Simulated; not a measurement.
Born–Oppenheimer molecular dynamics of ClF₂GeH₃ (7 atoms, charge 0, multiplicity 1). It starts at the highest image of a converged band. Of that band: Neighbouring images differ by up to 2.5 eV, so the band resolves the path poorly. A vibrational analysis at the climbing image gives one clearly imaginary mode, 1727i cm⁻¹: a first-order saddle point.

All numbers below come from RHF/def2-SVP.

| Property | Result |
| --- | --- |
| ensemble | NVE (velocity Verlet) |
| time step | 0.5 fs |
| steps asked | 200 |
| starting velocities drawn for | 100 K |
| seed | 2533 |

Frames 0.5 fs apart, positions in Å.

Velocities at 75.0 fs (Å/ps):

```
Ge -0.92 5.88 -6.55
H -4.60 45.04 -7.65
Cl 1.79 0.75 -3.37
H 17.30 -15.50 -37.63
F 2.31 3.13 13.43
F -4.05 -31.08 19.29
H 23.53 47.29 19.21
```

```xyz
7
Properties=species:S:1:pos:R:3 time_fs=75.0 energy_less_start_eV=-2.160 T=3443
Ge 0.071 0.130 -0.431
H 0.204 0.900 0.860
Cl 1.993 0.418 -1.306
H -1.161 0.383 -1.269
F -0.093 -1.630 -0.363
F -0.015 -2.946 2.683
H -0.107 -2.784 1.736
7
Properties=species:S:1:pos:R:3 time_fs=75.5 energy_less_start_eV=-2.147 T=3423
Ge 0.070 0.133 -0.434
H 0.201 0.923 0.856
Cl 1.994 0.418 -1.308
H -1.152 0.376 -1.288
F -0.092 -1.629 -0.356
F -0.018 -2.961 2.692
H -0.095 -2.761 1.750
7
Properties=species:S:1:pos:R:3 time_fs=76.0 energy_less_start_eV=-2.156 T=3436
Ge 0.070 0.136 -0.437
H 0.198 0.944 0.854
Cl 1.995 0.419 -1.310
H -1.143 0.369 -1.308
F -0.090 -1.627 -0.349
F -0.020 -2.977 2.701
H -0.082 -2.740 1.771
7
Properties=species:S:1:pos:R:3 time_fs=76.5 energy_less_start_eV=-2.179 T=3471
Ge 0.069 0.138 -0.441
H 0.193 0.963 0.851
Cl 1.996 0.419 -1.312
H -1.134 0.364 -1.328
F -0.089 -1.625 -0.343
F -0.022 -2.992 2.709
H -0.068 -2.721 1.799
7
Properties=species:S:1:pos:R:3 time_fs=77.0 energy_less_start_eV=-2.207 T=3512
Ge 0.069 0.141 -0.444
H 0.188 0.981 0.848
Cl 1.997 0.420 -1.313
H -1.124 0.361 -1.348
F -0.088 -1.623 -0.335
F -0.024 -3.007 2.718
H -0.054 -2.704 1.834
7
Properties=species:S:1:pos:R:3 time_fs=77.5 energy_less_start_eV=-2.223 T=3536
Ge 0.069 0.144 -0.447
H 0.182 0.998 0.845
Cl 1.998 0.420 -1.315
H -1.115 0.358 -1.369
F -0.087 -1.621 -0.328
F -0.026 -3.022 2.726
H -0.040 -2.688 1.873
7
Properties=species:S:1:pos:R:3 time_fs=78.0 energy_less_start_eV=-2.218 T=3530
Ge 0.068 0.147 -0.451
H 0.175 1.012 0.842
Cl 1.999 0.420 -1.317
H -1.105 0.356 -1.389
F -0.085 -1.619 -0.321
F -0.028 -3.037 2.733
H -0.026 -2.674 1.913
7
Properties=species:S:1:pos:R:3 time_fs=78.5 energy_less_start_eV=-2.196 T=3498
Ge 0.068 0.149 -0.454
H 0.167 1.024 0.837
Cl 2.000 0.421 -1.319
H -1.095 0.356 -1.410
F -0.084 -1.616 -0.314
F -0.030 -3.052 2.741
H -0.012 -2.659 1.952
7
Properties=species:S:1:pos:R:3 time_fs=79.0 energy_less_start_eV=-2.174 T=3466
Ge 0.067 0.152 -0.457
H 0.159 1.034 0.832
Cl 2.001 0.421 -1.321
H -1.084 0.356 -1.431
F -0.082 -1.614 -0.306
F -0.033 -3.067 2.749
H 0.002 -2.643 1.987
7
Properties=species:S:1:pos:R:3 time_fs=79.5 energy_less_start_eV=-2.170 T=3460
Ge 0.067 0.155 -0.460
H 0.149 1.042 0.825
Cl 2.001 0.422 -1.322
H -1.074 0.358 -1.451
F -0.081 -1.611 -0.298
F -0.035 -3.083 2.758
H 0.016 -2.625 2.017
7
Properties=species:S:1:pos:R:3 time_fs=80.0 energy_less_start_eV=-2.187 T=3484
Ge 0.066 0.158 -0.464
H 0.138 1.048 0.817
Cl 2.002 0.422 -1.324
H -1.062 0.360 -1.471
F -0.080 -1.608 -0.291
F -0.037 -3.098 2.766
H 0.031 -2.604 2.042
7
Properties=species:S:1:pos:R:3 time_fs=80.5 energy_less_start_eV=-2.208 T=3514
Ge 0.066 0.160 -0.467
H 0.126 1.051 0.809
Cl 2.003 0.422 -1.326
H -1.051 0.363 -1.490
F -0.078 -1.605 -0.283
F -0.039 -3.114 2.775
H 0.045 -2.581 2.063
```

Of the whole run (100 fs, mean temperature of the second half 3495 K): The conserved energy stayed within 0.32 meV per atom of its start (net change -0.26 meV per atom), so the integration is sound. The kinetic energy rose, since the run started high on the potential surface and went downhill. It ends in pieces (ClFGeH2 + FH), so much of that is their flight and rotation, not heat. A run of 0.1 ps of so small a system gives no equilibrium averages. The orbitals stay closed-shell, which can raise the energy where a bond breaks towards radicals; this wasn't checked here.

Time of the run: 6.5 min on 1 thread of Arm Neoverse V1 (shared host), peak memory 0.18 GiB.
